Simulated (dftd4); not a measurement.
Cl3Lu, charge -1, doublet, geometry from GFN2-xTB (such geometries of metal compounds can be far from the true shape) (the multiplicity is a formal guess).

The dftd4 input:
```
$ dftd4 mol.xyz --func b3lyp --charge -1 --json dftd4.json --noedisp --property

# file mol.xyz
4

Lu     0.04761349     0.14468794     0.09037466
Cl     2.12369389    -0.53361945    -0.74776567
Cl    -0.86805685    -1.14788636     1.81185352
Cl    -1.45449340     1.07722089    -1.44153497
```

**Question.** What does this run give for the dispersion energy, partial charges in atom order?

**Answer.** 
| Property | Value |
|---|---|
| dispersion energy | -4.35 kcal/mol |
| partial charges in atom order | Lu1 0.96, Cl2 -0.65, Cl3 -0.65, Cl4 -0.65 |
